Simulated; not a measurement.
Nudged elastic band run: F$_{6}$HW

Input:

```yaml
crystal:
  periodic: [false, false, false]
  atoms:
    - { symbol: W, position_ang: [-0.064645, -0.069989, 1.023826] }
    - { symbol: F, position_ang: [-1.515657, -0.433292, 2.132115] }
    - { symbol: F, position_ang: [1.389439, 0.292752, -0.08031] }
    - { symbol: F, position_ang: [-0.390093, 1.755423, 1.190871] }
    - { symbol: F, position_ang: [-1.184452, -0.131164, -0.461831] }
    - { symbol: F, position_ang: [0.262029, -1.894557, 0.849827] }
    - { symbol: H, position_ang: [0.452302, 0.490705, -3.247317] }
    - { symbol: F, position_ang: [1.051077, -0.009879, 2.512819] }
magnetization:
  spin_polarized: true
  initial_magnetization: 1
basis:
  gaussian: { orbitals: def2-SVP }
hamiltonian:
  xc: pbe
neb:
  order_check: false
  images: 7
  f_tol: 0.05
  max_iterations: 60
  final_atoms:
    - { symbol: W, position_ang: [-0.06850942, -0.06513787, 1.02947737] }
    - { symbol: F, position_ang: [-0.42018982, -1.52881897, 2.12473432] }
    - { symbol: F, position_ang: [1.75904161, -0.38301898, 1.18781611] }
    - { symbol: F, position_ang: [0.28324975, 1.40121287, -0.06167868] }
    - { symbol: F, position_ang: [-1.89536201, 0.25361348, 0.86620481] }
    - { symbol: F, position_ang: [-0.13047521, -1.17140124, -0.46606158] }
    - { symbol: H, position_ang: [0.48107956, 0.45776056, -3.2899589] }
    - { symbol: F, position_ang: [-0.00883446, 1.03578915, 2.52946655] }
  initial_path:
    images:
      - { positions_ang: [[-0.064645, -0.069989, 1.023826], [-1.515657, -0.433292, 2.132115], [1.389439, 0.292752, -0.08031], [-0.390093, 1.755423, 1.190871], [-1.184452, -0.131164, -0.461831], [0.262029, -1.894557, 0.849827], [0.452302, 0.490705, -3.247317], [1.051077, -0.009879, 2.512819]] }
      - { positions_ang: [[-0.04367901, -0.03947457, 0.76865789], [-1.15252977, -0.36773988, 2.12149583], [1.50183826, 0.31148595, -0.03304516], [-0.36896719, 1.78264613, 0.9391916], [-1.33848852, -0.16426058, -0.37198382], [0.28252868, -1.86096226, 0.59290868], [0.36089688, 0.42673902, -2.86193196], [0.75840067, -0.0884348, 2.76470694]] }
      - { positions_ang: [[-0.02271301, -0.00896013, 0.51348978], [-0.78940253, -0.30218776, 2.11087667], [1.61423752, 0.3302199, 0.01421968], [-0.34784138, 1.80986925, 0.6875122], [-1.49252504, -0.19735717, -0.28213663], [0.30302835, -1.82736752, 0.33599035], [0.26949176, 0.36277303, -2.47654692], [0.46572434, -0.16699061, 3.01659488]] }
      - { positions_ang: [[-0.00174702, 0.0215543, 0.25832166], [-0.4262753, -0.23663564, 2.1002575], [1.72663678, 0.34895386, 0.06148453], [-0.32671556, 1.83709238, 0.4358328], [-1.64656156, -0.23045375, -0.19228945], [0.32352803, -1.79377277, 0.07907203], [0.17808663, 0.29880705, -2.09116188], [0.173048, -0.24554641, 3.26848281]] }
      - { positions_ang: [[0.01921898, 0.05206874, 0.00315355], [-0.06314807, -0.17108353, 2.08963833], [1.83903604, 0.36768781, 0.10874937], [-0.30558975, 1.8643155, 0.1841534], [-1.80059808, -0.26355033, -0.10244227], [0.34402771, -1.76017803, -0.1778463], [0.08668151, 0.23484106, -1.70577684], [-0.11962833, -0.32410222, 3.52037075]] }
      - { positions_ang: [[-0.00271312, 0.02276709, 0.25973451], [-0.15240851, -0.51051739, 2.09841233], [1.81903743, 0.18001111, 0.37851606], [-0.15837988, 1.74853984, 0.12269538], [-1.82428906, -0.13425938, 0.1397195], [0.22540198, -1.61298383, -0.24990012], [0.18528102, 0.29057094, -2.10182235], [-0.09192986, 0.01587062, 3.2726447]] }
      - { positions_ang: [[-0.02464522, -0.00653456, 0.51631546], [-0.24166894, -0.84995125, 2.10718632], [1.79903882, -0.00766558, 0.64828274], [-0.01117, 1.63276419, 0.06123736], [-1.84798005, -0.00496843, 0.38188127], [0.10677625, -1.46578964, -0.32195394], [0.28388053, 0.34630081, -2.49786787], [-0.06423139, 0.35584346, 3.02491865]] }
      - { positions_ang: [[-0.04657732, -0.03583622, 0.77289641], [-0.33092938, -1.18938511, 2.11596032], [1.77904021, -0.19534228, 0.91804943], [0.13603987, 1.51698853, -0.00022066], [-1.87167103, 0.12432253, 0.62404304], [-0.01184948, -1.31859544, -0.39400776], [0.38248005, 0.40203068, -2.89391338], [-0.03653293, 0.69581631, 2.7771926]] }
      - { positions_ang: [[-0.06850942, -0.06513787, 1.02947737], [-0.42018982, -1.52881897, 2.12473432], [1.75904161, -0.38301898, 1.18781611], [0.28324975, 1.40121287, -0.06167868], [-1.89536201, 0.25361348, 0.86620481], [-0.13047521, -1.17140124, -0.46606158], [0.48107956, 0.45776056, -3.2899589], [-0.00883446, 1.03578915, 2.52946655]] }
```

Launched with:

```bash
$ dft run input.yaml --threads 4 --pin off --max-ram 5120MiB --backend cpu --events-out ev --progress --plain --runs-dir out
```

Output, in part (warnings, iteration lines):

```
NEB end point (image 0): max|allowed force component| = 1.076e-2 eV/Å (the criterion of neb.relax_end_points is 1.000e-2)
NEB end point (image 8): max|allowed force component| = 2.784e-3 eV/Å (the criterion of neb.relax_end_points is 1.000e-2)
NEB iter   1: max|band force component| = 1.428e1 eV/Å  barrier→ = 9.5409 eV  barrier← = 9.5408 eV  Δτ_max = 0.2000 Å  (2443 SCF iters)
NEB iter   2: max|band force component| = 5.879e0 eV/Å  barrier→ = 5.4281 eV  barrier← = 5.4281 eV  Δτ_max = 0.2000 Å  (487 SCF iters)
NEB iter   3: max|band force component| = 3.610e0 eV/Å  barrier→ = 4.2053 eV  barrier← = 4.2053 eV  Δτ_max = 0.2000 Å  (450 SCF iters)
NEB iter   4: max|band force component| = 2.840e0 eV/Å  barrier→ = 3.6881 eV  barrier← = 3.6880 eV  Δτ_max = 0.2000 Å  (315 SCF iters)
NEB iter   5: max|band force component| = 2.468e0 eV/Å  barrier→ = 3.4433 eV  barrier← = 3.4433 eV  Δτ_max = 0.2000 Å  (315 SCF iters)
NEB iter   6: max|band force component| = 9.662e-1 eV/Å  barrier→ = 3.3227 eV  barrier← = 3.3226 eV  Δτ_max = 0.2000 Å  (315 SCF iters)
NEB iter   7: max|band force component| = 9.446e-1 eV/Å  barrier→ = 3.3013 eV  barrier← = 3.3012 eV  Δτ_max = 0.2000 Å  (330 SCF iters)
NEB iter   8: max|band force component| = 1.352e0 eV/Å  barrier→ = 3.4689 eV  barrier← = 3.4689 eV  Δτ_max = 0.1011 Å  (360 SCF iters)
NEB iter   9: max|band force component| = 2.026e0 eV/Å  barrier→ = 3.2655 eV  barrier← = 3.2654 eV  Δτ_max = 0.1029 Å  (383 SCF iters)
NEB iter  10: max|band force component| = 7.485e-1 eV/Å  barrier→ = 3.2698 eV  barrier← = 3.2698 eV  Δτ_max = 0.1013 Å  (347 SCF iters)
NEB iter  11: max|band force component| = 2.474e0 eV/Å  barrier→ = 3.2718 eV  barrier← = 3.2717 eV  Δτ_max = 0.0503 Å  (350 SCF iters)
NEB iter  12: max|band force component| = 8.500e-1 eV/Å  barrier→ = 3.2808 eV  barrier← = 3.2807 eV  Δτ_max = 0.1015 Å  (317 SCF iters)
NEB iter  13: max|band force component| = 8.745e-1 eV/Å  barrier→ = 3.3254 eV  barrier← = 3.3253 eV  Δτ_max = 0.1018 Å  (329 SCF iters)
NEB iter  14: max|band force component| = 7.307e-1 eV/Å  barrier→ = 3.3832 eV  barrier← = 3.3831 eV  Δτ_max = 0.0996 Å  (324 SCF iters)
NEB iter  15: max|band force component| = 6.314e-1 eV/Å  barrier→ = 3.3795 eV  barrier← = 3.3794 eV  Δτ_max = 0.2000 Å  (308 SCF iters)
NEB iter  16: max|band force component| = 8.562e-1 eV/Å  barrier→ = 3.3544 eV  barrier← = 3.3543 eV  Δτ_max = 0.1002 Å  (314 SCF iters)
NEB iter  17: max|band force component| = 6.117e-1 eV/Å  barrier→ = 3.3148 eV  barrier← = 3.3148 eV  Δτ_max = 0.1002 Å  (299 SCF iters)
NEB iter  18: max|band force component| = 3.252e-1 eV/Å  barrier→ = 3.2812 eV  barrier← = 3.2811 eV  CI = image 3  Δτ_max = 0.2000 Å  (300 SCF iters)
NEB iter  19: max|band force component| = 4.854e-1 eV/Å  barrier→ = 3.2948 eV  barrier← = 3.2947 eV  CI = image 3  Δτ_max = 0.1007 Å  (304 SCF iters)
NEB iter  20: max|band force component| = 5.329e-1 eV/Å  barrier→ = 3.2872 eV  barrier← = 3.2872 eV  CI = image 3  Δτ_max = 0.1005 Å  (299 SCF iters)
NEB iter  21: max|band force component| = 7.120e-1 eV/Å  barrier→ = 3.2745 eV  barrier← = 3.2745 eV  CI = image 3  Δτ_max = 0.1994 Å  (294 SCF iters)
NEB iter  22: max|band force component| = 1.041e0 eV/Å  barrier→ = 3.2652 eV  barrier← = 3.2652 eV  CI = image 3  Δτ_max = 0.2000 Å  (320 SCF iters)
NEB iter  23: max|band force component| = 1.556e0 eV/Å  barrier→ = 3.2574 eV  barrier← = 3.2573 eV  CI = image 3  Δτ_max = 0.2000 Å  (357 SCF iters)
NEB iter  24: max|band force component| = 3.317e0 eV/Å  barrier→ = 3.2529 eV  barrier← = 3.2529 eV  CI = image 3  Δτ_max = 0.1006 Å  (326 SCF iters)
NEB iter  25: max|band force component| = 7.846e0 eV/Å  barrier→ = 3.2508 eV  barrier← = 3.2508 eV  CI = image 3  Δτ_max = 0.0504 Å  (332 SCF iters)
NEB iter  26: max|band force component| = 6.605e0 eV/Å  barrier→ = 3.2505 eV  barrier← = 3.2504 eV  CI = image 3  Δτ_max = 0.1020 Å  (288 SCF iters)
NEB iter  27: max|band force component| = 3.073e0 eV/Å  barrier→ = 3.2517 eV  barrier← = 3.2516 eV  CI = image 3  Δτ_max = 0.1018 Å  (295 SCF iters)
NEB iter  28: max|band force component| = 2.142e0 eV/Å  barrier→ = 3.2503 eV  barrier← = 3.2502 eV  CI = image 3  Δτ_max = 0.0501 Å  (275 SCF iters)
NEB iter  29: max|band force component| = 5.472e-1 eV/Å  barrier→ = 3.2503 eV  barrier← = 3.2502 eV  CI = image 3  Δτ_max = 0.1007 Å  (265 SCF iters)
NEB iter  30: max|band force component| = 4.551e-1 eV/Å  barrier→ = 3.2501 eV  barrier← = 3.2500 eV  CI = image 3  Δτ_max = 0.1998 Å  (268 SCF iters)
NEB iter  31: max|band force component| = 2.433e0 eV/Å  barrier→ = 3.2526 eV  barrier← = 3.2526 eV  CI = image 3  Δτ_max = 0.1005 Å  (292 SCF iters)
NEB iter  32: max|band force component| = 5.006e0 eV/Å  barrier→ = 3.2501 eV  barrier← = 3.2500 eV  CI = image 3  Δτ_max = 0.0499 Å  (288 SCF iters)
NEB iter  33: max|band force component| = 5.258e0 eV/Å  barrier→ = 3.2497 eV  barrier← = 3.2497 eV  CI = image 3  Δτ_max = 0.0988 Å  (272 SCF iters)
NEB iter  34: max|band force component| = 1.980e0 eV/Å  barrier→ = 3.2470 eV  barrier← = 3.2469 eV  CI = image 3  Δτ_max = 0.0500 Å  (255 SCF iters)
NEB iter  35: max|band force component| = 1.576e0 eV/Å  barrier→ = 3.2444 eV  barrier← = 3.2443 eV  CI = image 3  Δτ_max = 0.0998 Å  (244 SCF iters)
NEB iter  36: max|band force component| = 6.702e-1 eV/Å  barrier→ = 3.2418 eV  barrier← = 3.2418 eV  CI = image 3  Δτ_max = 0.1986 Å  (260 SCF iters)
NEB iter  37: max|band force component| = 7.575e-1 eV/Å  barrier→ = 3.2366 eV  barrier← = 3.2365 eV  CI = image 3  Δτ_max = 0.0994 Å  (271 SCF iters)
NEB iter  38: max|band force component| = 5.356e-1 eV/Å  barrier→ = 3.2345 eV  barrier← = 3.2344 eV  CI = image 3  Δτ_max = 0.1909 Å  (252 SCF iters)
NEB iter  39: max|band force component| = 4.922e-1 eV/Å  barrier→ = 3.2379 eV  barrier← = 3.2378 eV  CI = image 3  Δτ_max = 0.1950 Å  (258 SCF iters)
NEB iter  40: max|band force component| = 2.803e-1 eV/Å  barrier→ = 3.2377 eV  barrier← = 3.2376 eV  CI = image 3  Δτ_max = 0.1954 Å  (253 SCF iters)
NEB iter  41: max|band force component| = 4.080e-1 eV/Å  barrier→ = 3.2368 eV  barrier← = 3.2368 eV  CI = image 3  Δτ_max = 0.1012 Å  (248 SCF iters)
NEB iter  42: max|band force component| = 3.128e-1 eV/Å  barrier→ = 3.2461 eV  barrier← = 3.2460 eV  CI = image 3  Δτ_max = 0.1007 Å  (253 SCF iters)
NEB iter  43: max|band force component| = 1.802e-1 eV/Å  barrier→ = 3.2513 eV  barrier← = 3.2513 eV  CI = image 3  Δτ_max = 0.2000 Å  (252 SCF iters)
NEB iter  44: max|band force component| = 3.034e-1 eV/Å  barrier→ = 3.2588 eV  barrier← = 3.2588 eV  CI = image 3  Δτ_max = 0.0995 Å  (259 SCF iters)
NEB iter  45: max|band force component| = 2.363e-1 eV/Å  barrier→ = 3.2495 eV  barrier← = 3.2494 eV  CI = image 3  Δτ_max = 0.0389 Å  (250 SCF iters)
NEB iter  46: max|band force component| = 2.059e-1 eV/Å  barrier→ = 3.2397 eV  barrier← = 3.2396 eV  CI = image 3  Δτ_max = 0.0997 Å  (235 SCF iters)
NEB iter  47: max|band force component| = 5.112e-1 eV/Å  barrier→ = 3.2687 eV  barrier← = 3.2686 eV  CI = image 3  Δτ_max = 0.0500 Å  (246 SCF iters)
NEB iter  48: max|band force component| = 3.682e-1 eV/Å  barrier→ = 3.2498 eV  barrier← = 3.2497 eV  CI = image 3  Δτ_max = 0.1002 Å  (230 SCF iters)
NEB iter  49: max|band force component| = 2.144e-1 eV/Å  barrier→ = 3.2400 eV  barrier← = 3.2399 eV  CI = image 3  Δτ_max = 0.1002 Å  (246 SCF iters)
NEB iter  50: max|band force component| = 1.290e-1 eV/Å  barrier→ = 3.2405 eV  barrier← = 3.2404 eV  CI = image 3  Δτ_max = 0.1168 Å  (245 SCF iters)
NEB iter  51: max|band force component| = 8.273e-2 eV/Å  barrier→ = 3.2429 eV  barrier← = 3.2428 eV  CI = image 3  Δτ_max = 0.0697 Å  (241 SCF iters)
NEB iter  52: max|band force component| = 1.281e-1 eV/Å  barrier→ = 3.2394 eV  barrier← = 3.2393 eV  CI = image 3  Δτ_max = 0.0349 Å  (237 SCF iters)
NEB iter  53: max|band force component| = 1.215e-1 eV/Å  barrier→ = 3.2319 eV  barrier← = 3.2318 eV  CI = image 3  Δτ_max = 0.0698 Å  (227 SCF iters)
NEB iter  54: max|band force component| = 1.330e-1 eV/Å  barrier→ = 3.2146 eV  barrier← = 3.2146 eV  CI = image 3  Δτ_max = 0.1424 Å  (229 SCF iters)
NEB iter  55: max|band force component| = 2.435e-1 eV/Å  barrier→ = 3.1813 eV  barrier← = 3.1812 eV  CI = image 3  Δτ_max = 0.0706 Å  (242 SCF iters)
NEB iter  56: max|band force component| = 4.333e-1 eV/Å  barrier→ = 3.1702 eV  barrier← = 3.1702 eV  CI = image 3  Δτ_max = 0.0349 Å  (239 SCF iters)
NEB iter  57: max|band force component| = 4.700e-1 eV/Å  barrier→ = 3.1715 eV  barrier← = 3.1714 eV  CI = image 3  Δτ_max = 0.0704 Å  (233 SCF iters)
NEB iter  58: max|band force component| = 4.442e-1 eV/Å  barrier→ = 3.1752 eV  barrier← = 3.1751 eV  CI = image 3  Δτ_max = 0.1388 Å  (246 SCF iters)
NEB iter  59: max|band force component| = 3.130e-1 eV/Å  barrier→ = 3.1816 eV  barrier← = 3.1816 eV  CI = image 3  Δτ_max = 0.2000 Å  (250 SCF iters)
NEB iter  60: max|band force component| = 4.531e-1 eV/Å  barrier→ = 3.2524 eV  barrier← = 3.2523 eV  CI = image 3  Δτ_max = 0.1000 Å  (263 SCF iters)
Error: NEB band did not converge after 60 iterations: max|band force component| = 4.53e-1 eV/Å (threshold 5.0e-2); raise `neb.max_iterations` in a new run, which can start from the last band evaluated (`neb.initial_path`, with `crystal.atoms` and `neb.final_atoms` set to its first and last images), …
```

It did not converge within its limit. The band didn't meet its force threshold, so its energies are provisional: the largest band force was still 0.45 eV/Å, and over the last iterations the top moved between 3.18 and 3.25 eV. Neighbouring images lie up to 2.1 Å apart, so the band is torn or far too coarse.

Final band:

```tsv
image	path coordinate (Å)	energy (kJ/mol)
0	0.00	0.0
1	1.41	24.9
2	2.82	87.7
3	4.23	313.8
4	6.31	45.0
5	8.38	44.9
6	10.48	8.3
7	12.57	46.5
8	14.66	0.0
```

Run time: 23 min on 4 threads of Arm Neoverse V1, on a shared host, peak memory 0.36 GiB.
